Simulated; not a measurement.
Reaction (formal exchange of groups at the In–C bond): `C#[C][In]([CH3])[C]#C` + CH₄ → `C#[C][In]([CH3])[CH3]` + `C#C`

Calculated with an electronic-structure code (gas phase, PBE0-D4/def2-TZVP geometries, no zero-point term in ΔE). CBS: MP2 limit from def2 TZ/QZ plus the TZ coupled-cluster correction, frozen cores. This one scheme is used for every species. Functionals use def2-TZVPP. B3LYP here is the variant with VWN-RPA as its local correlation; programs differ in this. Elements past krypton have def2 core potentials. For In outer-core shells are correlated without core-valence functions, which leaves a few kJ/mol of doubt a bond.

(1) Is it downhill or uphill in electronic energy at CCSD(T)/CBS, and by how much? (Best estimate.)

(2) What do these levels give: PBE-D4, BLYP-D4, CAM-B3LYP-D4, revPBE, B3LYP, BHLYP, LC-ωPBE, CCSD(T)/def2-SVP, MP2/def2-TZVPP, SCS-MP2/def2-TZVPP, HF/def2-QZVPP, MP2/CBS(def2)? (Best estimate.)

Largest T1 diagnostic among the species: 0.014.

Answers

(1) Computed: Uphill: ΔE = +55.4 kJ/mol.

(2) The program gave: PBE-D4 51.8, BLYP-D4 53.1, CAM-B3LYP-D4 55.7, revPBE 53.2, B3LYP 54.7, BHLYP 58.7, LC-ωPBE 55.5, CCSD(T)/def2-SVP 63.5, MP2/def2-TZVPP 60.1, SCS-MP2/def2-TZVPP 61.7, HF/def2-QZVPP 67.0, MP2/CBS(def2) 56.1 kJ/mol.

In def2-TZVPP, CCSD(T) changes the Hartree–Fock value by −7.9 kJ/mol (the triples alone add +0.5 kJ/mol) and MP2 changes it by −7.2 kJ/mol. From BLYP to BHLYP (50 % exact exchange), in def2-TZVPP and without D4, ΔE moves by +5.9 kJ/mol. Leaving LDA and LC-ωPBE aside and taking each functional with its dispersion term where it has one, the values, not all of them listed here, spread over 9.2 kJ/mol, from PBE-D4 to B97M-V. LDA lies −4.8 kJ/mol from PBE without D4.

Wall-clock times of runs on species here (4 to 12 atoms): BLYP-D4/def2-TZVPP single point (4 runs), 0.25 to 2.8 s each on 2 to 4 threads; B3LYP-D4/def2-TZVPP single point (4 runs), 0.4 to 6.5 s each on 2 to 4 threads; CCSD(T)/def2-QZVPP single point (2 runs), 4.8 to 10 s each on 2 threads; CCSD(T)/def2-TZVPP single point (4 runs), 0.55 s to 5.7 min each on 2 to 4 threads. They ran on AMD EPYC 7B13 or Arm Neoverse V2 (where recorded). Some hosts were shared, and the program was a development build.
